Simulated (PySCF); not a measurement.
A species of formula C4H10O2SSi has this rotational fingerprint, computed with PBE0/pcSseg-1 in PySCF (dipole) on a GFN2-xTB geometry, gas phase:

```
Rotational constants : A = 3162, B = 831.0, C = 711.9 MHz
Dipole components    : |μa| = 0.60 D, |μb| = 0.36 D, |μc| = 1.05 D
Inertial defect      : -58.09 u·Å²
κ                    : -0.90
```

Question: Which structure is it? (One computed conformer of each.)
A. `[CH3:1][O:2][CH2:3][C@@H:4]1[CH2:5][O:6][SiH2:7][S:8]1` with C1–O2–C3–C4 -73°, O2–C3–C4–C5 -55°, C3–C4–C5–O6 -162°, C4–C5–O6–Si7 36°, C5–O6–Si7–S8 -13°, O6–Si7–S8–C4 -9°
B. `[OH:1][CH2:2][C@@H:3]1[CH2:4][S:5][C@@H:6]1[O:7][SiH3:8]` with H–O1–C2–C3 59°, O1–C2–C3–C4 46°, S5–C6–O7–Si8 65°, C2–C3–C4–S5 -134°, C3–C4–S5–C6 11°, C4–S5–C6–O7 107°, C2–C3–C6–S5 134°
C. `[CH3:1][S:2][Si@H:3]([OH:4])[CH2:5][CH2:6][CH:7]=[O:8]` with C1–S2–Si3–O4 -45°, S2–Si3–O4–H -176°, S2–Si3–C5–C6 -145°, Si3–C5–C6–C7 -50°, C5–C6–C7–O8 13°
D. `[CH3:1][C@@H:2]([C:3](=[O:4])[SiH3:5])[S@@:6]([CH3:7])=[O:8]` with C1–C2–C3–O4 -154°, C1–C2–S6–C7 172°
E. `[CH3:1][S:2](=[O:3])(=[O:4])[C@@H:5]1[CH2:6][CH2:7][SiH2:8]1` with C1–S2–C5–C6 -77°, S2–C5–C6–C7 -96°, C5–C6–C7–Si8 -10°, C6–C7–Si8–C5 8°, S2–C5–Si8–C7 103°
F. `[CH3:1][CH2:2][Si@H:3]([O:4][CH:5]=[O:6])[S:7][CH3:8]` with C1–C2–Si3–O4 177°, C2–Si3–O4–C5 177°, Si3–O4–C5–O6 0°, C2–Si3–S7–C8 -168°

Answer: A. It is COC[C@@H]1CO[SiH2]S1, a near-prolate asymmetric top, point group C1. The candidates at the same level (rigid rotor, commonest isotopes):

| SMILES | A (MHz) | B (MHz) | C (MHz) | μa (D) | μb (D) | μc (D) | Δ (u·Å²) | point group | rotor |
| --- | --- | --- | --- | --- | --- | --- | --- | --- | --- |
| CS[Si@H](O)CCC=O | 3124 | 800.7 | 678.9 | 3.67 | 0.73 | 0.52 | -48.53 | C1 | near-prolate asymmetric top |
| CS(=O)(=O)[C@@H]1CC[SiH2]1 | 2587 | 1210 | 1051 | 1.17 | 3.02 | 2.66 | -132.33 | C1 | asymmetric top |
| C[C@@H](C(=O)[SiH3])[S@@](C)=O | 1909 | 1107 | 1019 | 0.91 | 0.95 | 2.41 | -225.20 | C1 | asymmetric top |
| OC[C@@H]1CS[C@@H]1O[SiH3] | 1808 | 1233 | 846.2 | 0.62 | 0.04 | 1.83 | -92.28 | C1 | asymmetric top |
| CC[Si@H](OC=O)SC | 1756 | 1111 | 736.8 | 1.00 | 1.15 | 0.26 | -56.97 | C1 | asymmetric top |
| COC[C@@H]1CO[SiH2]S1 | 3162 | 831.0 | 711.9 | 0.60 | 0.36 | 1.05 | -58.09 | C1 | near-prolate asymmetric top |

`CC[Si@H](OC=O)SC` has A 44 % too low; `CS[Si@H](O)CCC=O` has C 5 % too low; `C[C@@H](C(=O)[SiH3])[S@@](C)=O` has C 43 % too high; `OC[C@@H]1CS[C@@H]1O[SiH3]` has B 48 % too high; `CS(=O)(=O)[C@@H]1CC[SiH2]1` has C 48 % too high. No structure here is proved a minimum.

Time and hardware: 6 timed runs behind this (PBE0/pcSseg-1 NMR shielding; inputs of 18 atoms) took 27 to 80 s of wall time each (median 40 s), on one thread of various Arm Neoverse processors. The hosts were shared with other jobs.
